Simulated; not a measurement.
Input (B3LYP-D3(BJ)/def2-TZVP):

Input:
```yaml
crystal:
  periodic: [false, false, false]
  atoms:
    - {symbol: Ge, position_ang: [0.03098228, -0.06540864, -1.09638089]}
    - {symbol: Br, position_ang: [-0.04937145, 0.01085509, 1.12991618]}
basis:
  gaussian:
    orbitals: def2-TZVP
hamiltonian:
  xc: b3lyp
  dispersion: d3bj
total_charge: 1
relax: {f_tol: 0.002, max_steps: 150}
```

Output:

```
Functional definition: B3LYP
integrals: 0.03 GiB planned
802 factors; their error is unknown
mean field: 0.32 GiB planned
mean field evaluation 1: about -126554.5189 eV, gradient 3.7e1 eV
mean field evaluation 2: about -126500.1673 eV, gradient 1.3e2 eV
mean field evaluation 4: about -126558.6633 eV, gradient 7.2e0 eV
mean field evaluation 8: about -126558.8237 eV, gradient 1.4e-1 eV
mean field evaluation 16: about -126559.3859 eV, gradient 2.0e-5 eV
mean field -126559.38591871 eV, -4650.9716474796 hartree, gradient 2.0e-5 eV, S^2 0.000000; 0 other end points of the search recorded, 0 dependent functions left out
the calculation of the forces begins
reference -126559.38609629 eV, -4650.9716540058 hartree; 33, 33 occupied and 63, 63 virtual orbitals, 802 factors
relax step   1: F+E_penalty+E_count = -126559.47154788 eV  Δ(F+E_penalty+E_count) = +0.000e0 eV  max|allowed force component| = 1.043e-1 eV/Å  Δτ_max = 0.0000 Å  (27 SCF iters, accepted)
these checks for a lower state are left out or cut short: starts, cluster_reference, orbital_swaps, neighbouring_geometries, increment
integrals: 0.03 GiB planned
802 factors; their error is unknown
mean field: 0.32 GiB planned
mean field -126559.38620518 eV, -4650.9716580072 hartree, gradient 1.4e-5 eV, S^2 0.000000; 0 other end points of the search recorded, 0 dependent functions left out
the calculation of the forces begins
reference -126559.38638260 eV, -4650.9716645275 hartree; 33, 33 occupied and 63, 63 virtual orbitals, 802 factors
relax step   2: F+E_penalty+E_count = -126559.47185234 eV  Δ(F+E_penalty+E_count) = -3.045e-4 eV  max|allowed force component| = 9.308e-3 eV/Å  Δτ_max = 0.0032 Å  (32 SCF iters, accepted)
these checks for a lower state are left out or cut short: starts, cluster_reference, orbital_swaps, neighbouring_geometries, increment
integrals: 0.03 GiB planned
802 factors; their error is unknown
mean field: 0.32 GiB planned
mean field evaluation 32: about -126559.3862 eV, gradient 1.4e-5 eV
mean field -126559.38620903 eV, -4650.9716581487 hartree, gradient 1.4e-5 eV, S^2 0.000000; 0 other end points of the search recorded, 0 dependent functions left out
the calculation of the forces begins
reference -126559.38638647 eV, -4650.9716646695 hartree; 33, 33 occupied and 63, 63 virtual orbitals, 802 factors
relax step   3: F+E_penalty+E_count = -126559.47185474 eV  Δ(F+E_penalty+E_count) = -2.399e-6 eV  max|allowed force component| = 3.862e-5 eV/Å  Δτ_max = 0.0003 Å  (32 SCF iters, accepted)
integrals: 0.03 GiB planned
802 factors; their error is unknown
mean field: 0.32 GiB planned
mean field -126559.38620903 eV, -4650.9716581487 hartree, gradient 1.4e-5 eV, S^2 0.000000; 1 other end points of the search recorded, 0 dependent functions left out
the calculation of the forces begins
reference -126559.38638647 eV, -4650.9716646695 hartree; 33, 33 occupied and 63, 63 virtual orbitals, 802 factors
Total energy: -126559.47203218 eV, -4650.9748120912 hartree
Atom 0 at     0.030877    -0.065309    -1.093460 Å, force    -0.000001     0.000001     0.000039 eV/Å
Atom 1 at    -0.049266     0.010755     1.126995 Å, force     0.000001    -0.000001    -0.000039 eV/Å
Dipole moment:     0.025690    -0.024383    -0.711777 e Å
```
